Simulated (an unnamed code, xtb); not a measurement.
**Two structures of CH2BIZn**

We compare X, a singlet given by its coordinates, with Y, `C=[B][Zn][I]`, a singlet. Both are isolated molecules in the gas phase, relaxed with BLYP-D3(BJ)/def2-SVP.

X (Å):

```tsv
atom	x (Å)	y (Å)	z (Å)
C	1.7495	0.3427	-0.0634
B	1.7095	1.3112	0.9004
I	2.7599	-3.1732	2.4230
Zn	2.1974	-1.1594	1.1125
H	1.6536	0.0461	-1.1107
H	1.7073	2.0504	1.8335
```

Close contacts (Å): C1–B2 1.37, C1–Zn4 1.96, B2–Zn4 2.53, I3–Zn4 2.47, C1–H5 1.09, B2–H6 1.19.

Y (Å):

```yaml
atoms:
  - { symbol: C, position_ang: [-0.1331, 1.3040, 0.0339] }
  - { symbol: B, position_ang: [-0.8873, 0.1738, -0.3025] }
  - { symbol: I, position_ang: [-3.2919, -3.4352, -1.3778] }
  - { symbol: Zn, position_ang: [-1.9640, -1.4415, -0.7840] }
  - { symbol: H, position_ang: [-0.1784, 1.7784, 1.0302] }
  - { symbol: H, position_ang: [0.5560, 1.7940, -0.6768] }
```

Task: Estimate which is lower in electronic energy at CCSD(T)/def2-SVP + ΔMP2/def2-TZVPP, and by roughly how much.

Result: The CCSD(T)/def2-SVP + ΔMP2/def2-TZVPP calculation puts structure X lower, by 0.368 eV.

Level by level:

```csv
level,geometry,E(Y) − E(X) (eV),departure from the last row (eV),"job, with rough time for the two"
GFN2-xTB,GFN2-xTB,+0.192,−0.176,optimisation
HF/STO-3G,GFN2-xTB,+0.520,+0.152,"single point, 15 s"
r2SCAN-D4/def2-SVP,GFN2-xTB,+0.243,−0.125,"single point, 6.9 s"
BLYP-D3(BJ)/def2-SVP,BLYP-D3(BJ)/def2-SVP,+0.277,−0.091,"optimisation, 37 s"
HF/def2-SVP,BLYP-D3(BJ)/def2-SVP,+0.198,−0.170,part of the CCSD(T) run
MP2/def2-SVP,BLYP-D3(BJ)/def2-SVP,+0.432,+0.064,part of the CCSD(T) run
CCSD(T)/def2-SVP,BLYP-D3(BJ)/def2-SVP,+0.282,−0.087,single point
CCSD(T)/def2-SVP + ΔMP2/def2-TZVPP,BLYP-D3(BJ)/def2-SVP,+0.368,,"single point, 70 s"
```

None of the levels shown reverses the order. The largest departure from CCSD(T)/def2-SVP + ΔMP2/def2-TZVPP is that of GFN2-xTB, 0.176 eV. The last row adds to CCSD(T) the change of the MP2 difference between the two basis sets, here +0.087 eV.

With harmonic frequencies from BLYP-D3(BJ)/def2-SVP (ideal gas, rigid rotor, one conformer each, 298.15 K, 1 atm): the zero-point term adds +0.013 eV; ΔH is +0.390 and ΔG +0.405 eV.

The correlated steps freeze 11 core orbitals; the filled d shell of I is correlated; the last core shell of Zn is correlated, in a basis made for valence electrons. Atoms past krypton carry core potentials in the def2 sets, other sets are all-electron and non-relativistic, and no spin–orbit term is included. Run with the unnamed code, xtb 6.7.1; the last row on 1 thread of Arm Neoverse V1 on a shared host.
